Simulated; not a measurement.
A made-up structure of CH4NSi2 (charge -1), closed shell:

```tsv
atom	x (Å)	y (Å)	z (Å)
N1	1.4211	-0.7104	-0.3248
Si2	-0.1228	-0.3640	0.4938
C3	-1.1199	0.9443	-0.1713
Si4	2.9790	-1.0014	-1.2196
H5	-0.5886	1.8615	-0.1648
H6	-1.3560	0.7565	-1.1875
H7	0.0262	0.0449	1.9361
H8	-1.0799	-1.5273	0.5107
```

It is relaxed with PBE-D4/def2-SVPD and then PBE0-D4/def2-TZVPD. Atoms count as bonded within 1.22 times the sum of their covalent radii (H–H: 0.88 Å). The end point is not checked to be a true minimum.

(1) Does its bonding change? (A judgement: the text doesn't fix the answer.)

Results:

(1) By the calculation: No: no bond forms or breaks.

Where it ends: The first stage lowers the energy by 1.17 eV in 6 steps. It ends as CH₄NSi₂ ([CH2][SiH2][N][Si]), total charge -1:
N1  (1.455, -0.813, -0.237)
Si2  (-0.127, -0.303, 0.430)
C3  (-1.064, 1.008, -0.279)
Si4  (2.807, -1.111, -0.959)
H5  (-0.740, 2.040, -0.136)
H6  (-1.584, 0.847, -1.225)
H7  (0.267, -0.039, 1.863)
H8  (-0.855, -1.625, 0.415)
(Å)

Labels in which every atom is bracketed show which atoms are joined, not bond orders.

For scale, one of the runs: PBE0-D4/def2-TZVPD relaxation, 196 basis functions, launched by `dft run in.yaml --threads 2 --pin off --events-out ev --progress --plain --max-ram 4352MiB`. The run took about 44 s on 2 CPU threads of an Arm Neoverse V2 (shared host).
